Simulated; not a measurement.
Molecular dynamics of BBrFH3

input.yaml

```yaml
crystal:
  periodic: [false, false, false]
  atoms:
    - { symbol: B, position_ang: [0.010383, -0.173751, 0.039827] }
    - { symbol: F, position_ang: [0.006349, 0.125026, 1.549404] }
    - { symbol: H, position_ang: [1.063496, 0.10899, -0.452298] }
    - { symbol: H, position_ang: [-1.062515, 0.040006, -0.444298] }
    - { symbol: Br, position_ang: [0.082325, -2.335135, 0.558719] }
    - { symbol: H, position_ang: [0.044662, -1.048336, 1.670947] }
basis:
  gaussian: { orbitals: def2-SVP }
hamiltonian:
  xc: b3lyp
md:
  timestep: 0.5
  n_steps: 200
  ensemble: nve
  temperature: 300.0
  initial_velocities: maxwell_boltzmann
  seed: 7465
```

Run as:

```bash
$ dft run input.yaml --threads 1 --pin off --max-ram 2048MiB --backend cpu --events-out ev --progress --plain --runs-dir out
```

It starts at the highest image of a converged band, a first-order saddle point between two minima.

Output, in part (one step line in 3, the closing report, with atoms numbered from 0):

```
md step     0: t =     0.00 fs  T =   300.0 K  F+E_penalty+E_count = -73478.13632293 eV  E_kin = 0.155112 eV  conserved = -73477.98121093 eV  (24 SCF iters)
md step     3: t =     1.50 fs  T =   259.1 K  F+E_penalty+E_count = -73478.11490043 eV  E_kin = 0.133947 eV  conserved = -73477.98095328 eV  (30 SCF iters)
md step     6: t =     3.00 fs  T =   193.7 K  F+E_penalty+E_count = -73478.08086120 eV  E_kin = 0.100175 eV  conserved = -73477.98068627 eV  (30 SCF iters)
md step     9: t =     4.50 fs  T =   165.1 K  F+E_penalty+E_count = -73478.06622337 eV  E_kin = 0.085373 eV  conserved = -73477.98085080 eV  (30 SCF iters)
md step    12: t =     6.00 fs  T =   144.3 K  F+E_penalty+E_count = -73478.05548952 eV  E_kin = 0.074604 eV  conserved = -73477.98088508 eV  (29 SCF iters)
md step    15: t =     7.50 fs  T =   122.8 K  F+E_penalty+E_count = -73478.04419663 eV  E_kin = 0.063511 eV  conserved = -73477.98068546 eV  (29 SCF iters)
md step    18: t =     9.00 fs  T =   145.4 K  F+E_penalty+E_count = -73478.05586943 eV  E_kin = 0.075193 eV  conserved = -73477.98067611 eV  (30 SCF iters)
md step    21: t =    10.50 fs  T =   215.0 K  F+E_penalty+E_count = -73478.09216792 eV  E_kin = 0.111158 eV  conserved = -73477.98101008 eV  (29 SCF iters)
md step    24: t =    12.00 fs  T =   262.8 K  F+E_penalty+E_count = -73478.11704158 eV  E_kin = 0.135904 eV  conserved = -73477.98113766 eV  (30 SCF iters)
md step    27: t =    13.50 fs  T =   271.3 K  F+E_penalty+E_count = -73478.12110855 eV  E_kin = 0.140286 eV  conserved = -73477.98082275 eV  (30 SCF iters)
md step    30: t =    15.00 fs  T =   303.8 K  F+E_penalty+E_count = -73478.13803732 eV  E_kin = 0.157085 eV  conserved = -73477.98095190 eV  (30 SCF iters)
md step    33: t =    16.50 fs  T =   334.3 K  F+E_penalty+E_count = -73478.15406971 eV  E_kin = 0.172849 eV  conserved = -73477.98122108 eV  (25 SCF iters)
md step    36: t =    18.00 fs  T =   302.5 K  F+E_penalty+E_count = -73478.13743867 eV  E_kin = 0.156423 eV  conserved = -73477.98101551 eV  (30 SCF iters)
md step    39: t =    19.50 fs  T =   256.5 K  F+E_penalty+E_count = -73478.11322894 eV  E_kin = 0.132622 eV  conserved = -73477.98060653 eV  (22 SCF iters)
md step    42: t =    21.00 fs  T =   290.1 K  F+E_penalty+E_count = -73478.13068470 eV  E_kin = 0.149973 eV  conserved = -73477.98071198 eV  (30 SCF iters)
md step    45: t =    22.50 fs  T =   377.4 K  F+E_penalty+E_count = -73478.17635387 eV  E_kin = 0.195120 eV  conserved = -73477.98123410 eV  (29 SCF iters)
md step    48: t =    24.00 fs  T =   422.3 K  F+E_penalty+E_count = -73478.19923265 eV  E_kin = 0.218334 eV  conserved = -73477.98089879 eV  (30 SCF iters)
md step    51: t =    25.50 fs  T =   489.0 K  F+E_penalty+E_count = -73478.23375535 eV  E_kin = 0.252815 eV  conserved = -73477.98094025 eV  (25 SCF iters)
md step    54: t =    27.00 fs  T =   573.5 K  F+E_penalty+E_count = -73478.27779070 eV  E_kin = 0.296526 eV  conserved = -73477.98126487 eV  (29 SCF iters)
md step    57: t =    28.50 fs  T =   600.5 K  F+E_penalty+E_count = -73478.29160539 eV  E_kin = 0.310507 eV  conserved = -73477.98109795 eV  (29 SCF iters)
md step    60: t =    30.00 fs  T =   594.9 K  F+E_penalty+E_count = -73478.28858546 eV  E_kin = 0.307590 eV  conserved = -73477.98099509 eV  (28 SCF iters)
md step    63: t =    31.50 fs  T =   581.9 K  F+E_penalty+E_count = -73478.28195181 eV  E_kin = 0.300877 eV  conserved = -73477.98107472 eV  (29 SCF iters)
md step    66: t =    33.00 fs  T =   537.3 K  F+E_penalty+E_count = -73478.25910776 eV  E_kin = 0.277784 eV  conserved = -73477.98132362 eV  (29 SCF iters)
md step    69: t =    34.50 fs  T =   447.7 K  F+E_penalty+E_count = -73478.21195105 eV  E_kin = 0.231467 eV  conserved = -73477.98048450 eV  (25 SCF iters)
md step    72: t =    36.00 fs  T =   480.0 K  F+E_penalty+E_count = -73478.22925229 eV  E_kin = 0.248166 eV  conserved = -73477.98108673 eV  (30 SCF iters)
md step    75: t =    37.50 fs  T =   516.7 K  F+E_penalty+E_count = -73478.24876083 eV  E_kin = 0.267139 eV  conserved = -73477.98162192 eV  (28 SCF iters)
md step    78: t =    39.00 fs  T =   445.7 K  F+E_penalty+E_count = -73478.21095388 eV  E_kin = 0.230445 eV  conserved = -73477.98050929 eV  (30 SCF iters)
md step    81: t =    40.50 fs  T =   492.5 K  F+E_penalty+E_count = -73478.23525857 eV  E_kin = 0.254630 eV  conserved = -73477.98062903 eV  (30 SCF iters)
md step    84: t =    42.00 fs  T =   623.8 K  F+E_penalty+E_count = -73478.30446344 eV  E_kin = 0.322508 eV  conserved = -73477.98195504 eV  (29 SCF iters)
md step    87: t =    43.50 fs  T =   576.4 K  F+E_penalty+E_count = -73478.27907193 eV  E_kin = 0.298034 eV  conserved = -73477.98103842 eV  (25 SCF iters)
md step    90: t =    45.00 fs  T =   535.7 K  F+E_penalty+E_count = -73478.25769425 eV  E_kin = 0.276966 eV  conserved = -73477.98072836 eV  (30 SCF iters)
md step    93: t =    46.50 fs  T =   569.6 K  F+E_penalty+E_count = -73478.27608848 eV  E_kin = 0.294496 eV  conserved = -73477.98159205 eV  (30 SCF iters)
md step    96: t =    48.00 fs  T =   516.4 K  F+E_penalty+E_count = -73478.24771740 eV  E_kin = 0.267018 eV  conserved = -73477.98069930 eV  (30 SCF iters)
md step    99: t =    49.50 fs  T =   536.4 K  F+E_penalty+E_count = -73478.25830495 eV  E_kin = 0.277358 eV  conserved = -73477.98094708 eV  (29 SCF iters)
md step   102: t =    51.00 fs  T =   579.4 K  F+E_penalty+E_count = -73478.28127830 eV  E_kin = 0.299561 eV  conserved = -73477.98171772 eV  (28 SCF iters)
md step   105: t =    52.50 fs  T =   535.7 K  F+E_penalty+E_count = -73478.25723531 eV  E_kin = 0.276987 eV  conserved = -73477.98024832 eV  (25 SCF iters)
md step   108: t =    54.00 fs  T =   652.5 K  F+E_penalty+E_count = -73478.31898212 eV  E_kin = 0.337343 eV  conserved = -73477.98163882 eV  (27 SCF iters)
md step   111: t =    55.50 fs  T =   691.5 K  F+E_penalty+E_count = -73478.33919604 eV  E_kin = 0.357515 eV  conserved = -73477.98168086 eV  (27 SCF iters)
md step   114: t =    57.00 fs  T =   599.0 K  F+E_penalty+E_count = -73478.29015320 eV  E_kin = 0.309710 eV  conserved = -73477.98044329 eV  (28 SCF iters)
md step   117: t =    58.50 fs  T =   626.2 K  F+E_penalty+E_count = -73478.30506835 eV  E_kin = 0.323791 eV  conserved = -73477.98127712 eV  (29 SCF iters)
md step   120: t =    60.00 fs  T =   608.2 K  F+E_penalty+E_count = -73478.29618572 eV  E_kin = 0.314484 eV  conserved = -73477.98170200 eV  (28 SCF iters)
md step   123: t =    61.50 fs  T =   508.2 K  F+E_penalty+E_count = -73478.24315946 eV  E_kin = 0.262757 eV  conserved = -73477.98040200 eV  (25 SCF iters)
md step   126: t =    63.00 fs  T =   523.9 K  F+E_penalty+E_count = -73478.25273336 eV  E_kin = 0.270885 eV  conserved = -73477.98184799 eV  (28 SCF iters)
md step   129: t =    64.50 fs  T =   438.4 K  F+E_penalty+E_count = -73478.20730908 eV  E_kin = 0.226671 eV  conserved = -73477.98063805 eV  (29 SCF iters)
md step   132: t =    66.00 fs  T =   445.9 K  F+E_penalty+E_count = -73478.21115223 eV  E_kin = 0.230564 eV  conserved = -73477.98058777 eV  (22 SCF iters)
md step   135: t =    67.50 fs  T =   556.4 K  F+E_penalty+E_count = -73478.26962680 eV  E_kin = 0.287658 eV  conserved = -73477.98196841 eV  (28 SCF iters)
md step   138: t =    69.00 fs  T =   512.4 K  F+E_penalty+E_count = -73478.24564034 eV  E_kin = 0.264927 eV  conserved = -73477.98071342 eV  (28 SCF iters)
md step   141: t =    70.50 fs  T =   548.0 K  F+E_penalty+E_count = -73478.26440258 eV  E_kin = 0.283333 eV  conserved = -73477.98107005 eV  (25 SCF iters)
md step   144: t =    72.00 fs  T =   612.8 K  F+E_penalty+E_count = -73478.29861575 eV  E_kin = 0.316850 eV  conserved = -73477.98176561 eV  (28 SCF iters)
md step   147: t =    73.50 fs  T =   548.5 K  F+E_penalty+E_count = -73478.26422094 eV  E_kin = 0.283595 eV  conserved = -73477.98062598 eV  (29 SCF iters)
md step   150: t =    75.00 fs  T =   570.0 K  F+E_penalty+E_count = -73478.27587892 eV  E_kin = 0.294711 eV  conserved = -73477.98116795 eV  (28 SCF iters)
md step   153: t =    76.50 fs  T =   571.7 K  F+E_penalty+E_count = -73478.27732033 eV  E_kin = 0.295610 eV  conserved = -73477.98171004 eV  (28 SCF iters)
md step   156: t =    78.00 fs  T =   499.2 K  F+E_penalty+E_count = -73478.23832103 eV  E_kin = 0.258092 eV  conserved = -73477.98022874 eV  (28 SCF iters)
md step   159: t =    79.50 fs  T =   576.8 K  F+E_penalty+E_count = -73478.28011359 eV  E_kin = 0.298226 eV  conserved = -73477.98188796 eV  (24 SCF iters)
md step   162: t =    81.00 fs  T =   546.4 K  F+E_penalty+E_count = -73478.26347675 eV  E_kin = 0.282492 eV  conserved = -73477.98098425 eV  (28 SCF iters)
md step   165: t =    82.50 fs  T =   534.6 K  F+E_penalty+E_count = -73478.25696069 eV  E_kin = 0.276421 eV  conserved = -73477.98054014 eV  (28 SCF iters)
md step   168: t =    84.00 fs  T =   633.2 K  F+E_penalty+E_count = -73478.30924662 eV  E_kin = 0.327378 eV  conserved = -73477.98186848 eV  (29 SCF iters)
md step   171: t =    85.50 fs  T =   583.5 K  F+E_penalty+E_count = -73478.28282995 eV  E_kin = 0.301718 eV  conserved = -73477.98111219 eV  (29 SCF iters)
md step   174: t =    87.00 fs  T =   543.4 K  F+E_penalty+E_count = -73478.26181686 eV  E_kin = 0.280979 eV  conserved = -73477.98083747 eV  (28 SCF iters)
md step   177: t =    88.50 fs  T =   558.3 K  F+E_penalty+E_count = -73478.27052192 eV  E_kin = 0.288648 eV  conserved = -73477.98187414 eV  (27 SCF iters)
md step   180: t =    90.00 fs  T =   431.8 K  F+E_penalty+E_count = -73478.20392301 eV  E_kin = 0.223271 eV  conserved = -73477.98065240 eV  (30 SCF iters)
md step   183: t =    91.50 fs  T =   390.1 K  F+E_penalty+E_count = -73478.18260789 eV  E_kin = 0.201714 eV  conserved = -73477.98089430 eV  (29 SCF iters)
md step   186: t =    93.00 fs  T =   390.6 K  F+E_penalty+E_count = -73478.18361033 eV  E_kin = 0.201933 eV  conserved = -73477.98167768 eV  (28 SCF iters)
md step   189: t =    94.50 fs  T =   332.5 K  F+E_penalty+E_count = -73478.15203810 eV  E_kin = 0.171891 eV  conserved = -73477.98014744 eV  (29 SCF iters)
md step   192: t =    96.00 fs  T =   447.7 K  F+E_penalty+E_count = -73478.21331870 eV  E_kin = 0.231478 eV  conserved = -73477.98184111 eV  (28 SCF iters)
md step   195: t =    97.50 fs  T =   462.1 K  F+E_penalty+E_count = -73478.22016849 eV  E_kin = 0.238922 eV  conserved = -73477.98124682 eV  (27 SCF iters)
md step   198: t =    99.00 fs  T =   436.5 K  F+E_penalty+E_count = -73478.20608569 eV  E_kin = 0.225678 eV  conserved = -73477.98040804 eV  (23 SCF iters)
md step   200: t =   100.00 fs  T =   503.8 K  F+E_penalty+E_count = -73478.24162652 eV  E_kin = 0.260496 eV  conserved = -73477.98113012 eV  (25 SCF iters)
Total energy: -73478.24182976 eV, -2700.2755819026 hartree
Atom 0 at     0.033280    -0.680382    -0.236598 Å, force    -1.274074     0.749936    -0.522999 eV/Å
Atom 1 at    -0.011796     0.797009     2.082121 Å, force     0.037162    -1.577862     0.161786 eV/Å
Atom 2 at     1.053286    -0.148732    -0.510074 Å, force     0.318549     0.173761    -0.045295 eV/Å
Atom 3 at    -1.092373    -0.229556    -0.487190 Å, force     0.864901    -0.240544     0.181665 eV/Å
Atom 4 at     0.084546    -2.431182     0.463087 Å, force     0.082950    -0.515091     0.384865 eV/Å
Atom 5 at     0.005105    -0.139529     2.276331 Å, force    -0.029488     1.409801    -0.160022 eV/Å
Dipole moment:     0.016220    -0.246937     0.064397 e Å
```

All steps were run. The conserved energy stayed within 0.18 meV per atom of its start (net change 0.014 meV per atom), so the integration is sound. The kinetic energy rose, since the run started high on the potential surface and went downhill. It ends in pieces (BBrH2 + FH), so much of that is their flight and rotation, not heat. A run of 0.1 ps of so small a system gives no equilibrium averages. The orbitals stay closed-shell, which can raise the energy where a bond breaks towards radicals; this wasn't checked here.

Between its relaxed ends the band would form B1–Br5, F2–H6 and break B1–F2, Br5–H6. These pairs go: B1–Br5 2.22 → 1.89 Å, F2–H6 1.18 → 0.96 Å, B1–F2 1.54 → 2.75 Å, Br5–H6 1.70 → 2.92 Å. In the last frame they stand as after the step (other bonds may differ from the relaxed reactants and products). It ends as BBrH2 + FH. Pairs count as bonded within 1.25 times the sum of covalent radii (0.12 Å more for H–H).

Last frame:

```xyz
6
Properties=species:S:1:pos:R:3
B 0.033 -0.680 -0.237
F -0.012 0.797 2.082
H 1.053 -0.149 -0.510
H -1.092 -0.230 -0.487
Br 0.085 -2.431 0.463
H 0.005 -0.140 2.276
```

Run time: 8.4 min on 1 thread of Arm Neoverse V1 (shared host), peak memory 0.16 GiB.
